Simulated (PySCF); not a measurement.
Computed vibrations of [Tm(ox)]+

[Tm(ox)]+ (singlet in the valence; each metal's 4f electrons, 12 of them, lie in its core potential, out of spins and levels). PySCF 2.14.0, RKS PBE0, Tm lcecp-1-SVP with ECP58, O def2-SVP, C def2-SVP; non-relativistic Hamiltonian with scalar-relativistic core potentials where named; density fitting; no spin-orbit coupling. Central differences of gradients.

```xyz
7

Tm    0.0000    0.0000   -0.9212
O     1.2470    0.0000    0.5920
O    -1.2470    0.0000    0.5920
C     0.7851    0.0000    1.8892
C    -0.7851    0.0000    1.8892
O     1.4541    0.0000    2.8554
O    -1.4541    0.0000    2.8554
```

Run from Python with OMP_NUM_THREADS=2. Where DIIS fails, smearing, a level shift and second-order steps follow.
It took 93 s on 2 threads of Arm Neoverse V1, with other jobs on the host.

**Question.** What are the harmonic wavenumbers and infrared intensities?

**Answer.** Modes are labelled in C2v; negative numbers are unstable modes, those under 60 cm⁻¹ near the noise; a finer grid moves soft modes by up to 10 cm⁻¹.
```csv
cm⁻¹,km/mol,symmetry
98,0.0,a2
152,7.1,b1
330,21.4,a1
343,1.2,a1
389,14.7,b2
493,53.3,b1
549,6.3,b2
619,7.0,a1
803,88.4,b2
823,0.0,a2
893,170.4,a1
949,55.7,b2
1170,514.3,a1
1977,113.6,b2
1988,566.5,a1
```

**Question.** Is this a minimum?

**Answer.** Yes. Ideal gas at 298.15 K and 1 bar: S = 352.9 J/(mol K), Cp = 93.5 J/(mol K), H − H(0 K) = 18.6 kJ/mol (rigid rotor, harmonic modes, spin degeneracy alone, that of the 4f electrons in the core included).

An lcecp potential fixes the number of 4f electrons, so in runs with it no electron can move into or out of that shell.
